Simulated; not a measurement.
Bh II, configuration [Rn] 5f14 6d4 7s2 (the NIST ground configuration).

Method: scalar-relativistic Kohn-Sham, exchange-only LDA, spin-polarised, spherical densities, finite nucleus; open shells are filled with parallel spins first (spin-orbit coupling, left out, can overturn this in heavy ions); Fermi nuclear charge, rms radius 5.97 fm (estimated from 0.836 A^(1/3) + 0.57 fm); computed with a radial shooting solver on a logarithmic mesh with Libxc functionals.

Energy parts (hartree):
| part | energy |
|---|---|
| total | -41448.3418 |
| kinetic | 52851.4763 |
| electron-nucleus | -108665.7493 |
| Hartree | 14959.8338 |
| exchange | -593.9027 |

Orbitals (lengths in bohr, moments of r in powers of bohr; r(max) is where P^2 peaks; r(90%) holds 90 % of the orbital's charge):
orbital  occ.  eigenvalue (hartree)  r(90%)   <1/r>      <r^2>    r(max)
1s up       1             -6238.148  0.0202   166.7  0.0001651  0.005946
1s down     1             -6238.148  0.0202   166.7  0.0001651  0.005946
2s up       1             -1242.131  0.0707   39.38   0.002415   0.03750
2s down     1             -1242.127  0.0707   39.38   0.002415   0.03750
2p up       3             -963.2956  0.0725   29.46   0.002398   0.03390
2p down     3             -963.2925  0.0725   29.46   0.002398   0.03390
3s up       1             -328.5620   0.172   14.20    0.01561    0.1077
3s down     1             -328.5606   0.172   14.20    0.01561    0.1077
3p up       3             -253.6114   0.187   11.50    0.01809    0.1147
3p down     3             -253.6100   0.187   11.50    0.01809    0.1147
3d up       5             -203.4377   0.177   10.43    0.01533   0.09467
3d down     5             -203.4354   0.177   10.43    0.01533   0.09467
4s up       1             -91.33174   0.356   6.227    0.07005    0.2387
4s down     1             -91.32891   0.356   6.227    0.07005    0.2387
4p up       3             -67.02172   0.397   5.188    0.08643    0.2633
4p down     3             -67.01894   0.397   5.188    0.08643    0.2633
4d up       5             -47.91920   0.419   4.659    0.09318    0.2659
4d down     5             -47.91599   0.419   4.659    0.09317    0.2659
4f up       7             -29.48867   0.415   4.312    0.08553    0.2249
4f down     7             -29.48571   0.415   4.312    0.08552    0.2249
5s up       1             -22.63019   0.698   2.932     0.2754    0.4787
5s down     1             -22.62397   0.698   2.932     0.2754    0.4787
5p up       3             -14.63069   0.807   2.436     0.3641    0.5429
5p down     3             -14.62483   0.807   2.436     0.3640    0.5429
5d up       5              -7.84055   0.939   2.064     0.4782    0.6003
5d down     5              -7.83358   0.938   2.065     0.4775    0.6003
5f up       7              -1.63184    1.28   1.570     0.8222    0.6869
5f down     7              -1.61219    1.27   1.580     0.8068    0.6862
6s up       1              -3.90489    1.49   1.278      1.240    0.9758
6s down     1              -3.86569    1.48   1.287      1.226    0.9734
6p up       3              -1.94016    1.92  0.9774      1.994     1.191
6p down     3              -1.86719    1.89  0.9894      1.956     1.183
6d up       4              -0.47956    3.12  0.6242      4.868     1.645
6d down     0              -0.37990    3.27  0.6165      5.220     1.627
7s up       1              -0.55166    3.85  0.4727      7.984     2.348
7s down     1              -0.46436    4.07  0.4514      8.785     2.395

The highest occupied level is 7s down at -12.636 eV. Summed over all electrons, <r^2> = 72.58 bohr^2, which gives a Langevin (diamagnetic) susceptibility term of -57.5 x 10^-6 cm^3/mol. The electron density at the nucleus is 2.554e+07 e/bohr^3 (large components only). The density falls to 0.001 e/bohr^3 at r = 4.40 bohr. Spin moment in Bohr magnetons: 4. The spin density at the nucleus is -2.9 e/bohr^3 (1s -0.5, 2s -4.9, 3s 1.6, 4s 1.7, 5s 0.4, 6s -119.7, 7s 118.7). For comparison, the ionisation energy in NIST's Atomic Spectra Database is 17.5 eV (semi-empirical). In exact Kohn-Sham theory the highest level is minus the ionisation energy, but local and semilocal functionals leave it too shallow, through self-interaction and a potential that decays too fast; potentials with the right tail come closer.

Time and hardware: the run behind this took 0.36 s on one thread (processor not recorded).
